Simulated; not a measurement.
Cn I, configuration [Rn] 5f14 6d10 7s2 (a chosen configuration; the ground configuration is not known).

Method: Dirac Kohn-Sham, AM05, spin-unpolarised, spherical densities, point nucleus; computed with a radial shooting solver on a logarithmic mesh with Libxc functionals.

Energy parts (hartree):
| part | energy |
|---|---|
| total | -47502.7089 |
| kinetic | 69569.0346 |
| electron-nucleus | -133305.6217 |
| Hartree | 16918.5502 |
| exchange-correlation | -684.6721 |

Orbitals (lengths in bohr, moments of r in powers of bohr; <r^-3> diverges for s and p1/2):
orbital	occ.	eigenvalue (hartree)	<r^4>	<r^-3>	<r^2>	<1/r>
1s1/2	2	-7086.406	6.084e-08	-	0.0001386	192.4
2s1/2	2	-1440.149	7.306e-06	-	0.001974	51.41
2p1/2	2	-1394.317	3.867e-06	-	0.001281	50.96
2p3/2	4	-993.9448	0.00001174	74020	0.002435	28.74
3s1/2	2	-385.1650	0.0002652	-	0.01311	17.85
3p1/2	2	-365.0139	0.0002164	-	0.01151	17.64
3p3/2	4	-268.1767	0.0004816	20110	0.01752	11.71
3d3/2	4	-240.1404	0.0002895	3647	0.01281	11.61
3d5/2	6	-223.7064	0.0003537	2426	0.01433	10.75
4s1/2	2	-109.6921	0.005001	-	0.05909	7.539
4p1/2	2	-100.2700	0.004868	-	0.05762	7.385
4p3/2	4	-72.69077	0.009685	5892	0.08189	5.370
4d3/2	4	-59.07636	0.009166	1046	0.07769	5.205
4d5/2	6	-54.65608	0.01079	670.0	0.08454	4.897
4f5/2	6	-36.77407	0.008835	182.4	0.07239	4.685
4f7/2	8	-35.47417	0.009532	165.1	0.07539	4.570
5s1/2	2	-28.28930	0.07254	-	0.2286	3.468
5p1/2	2	-24.17005	0.08007	-	0.2384	3.338
5p3/2	4	-16.25634	0.1588	1682	0.3358	2.557
5d3/2	4	-10.56204	0.2107	269.4	0.3794	2.354
5d5/2	6	-9.45185	0.2509	168.7	0.4138	2.226
5f5/2	6	-2.74950	0.5563	33.74	0.5761	1.850
5f7/2	8	-2.51733	0.6164	29.96	0.6048	1.801
6s1/2	2	-5.01022	1.280	-	0.9552	1.530
6p1/2	2	-3.55445	1.745	-	1.102	1.407
6p3/2	4	-1.92493	4.273	320.7	1.704	1.068
6d3/2	4	-0.37120	18.85	30.26	3.238	0.7855
6d5/2	6	-0.25391	29.41	16.93	3.935	0.7158
7s1/2	2	-0.34914	72.54	-	6.742	0.5293
7p1/2	0	-0.09728	320.1	-	12.96	0.3900

The highest occupied level is 6d5/2 at -6.909 eV. The density falls to 0.001 e/bohr^3 at r = 4.29 bohr. Summed over all electrons, <r^2> = 78.24 bohr^2, which gives a Langevin (diamagnetic) susceptibility term of -62 x 10^-6 cm^3/mol.

Time and hardware: the run behind this took 0.25 s on one thread (processor not recorded).
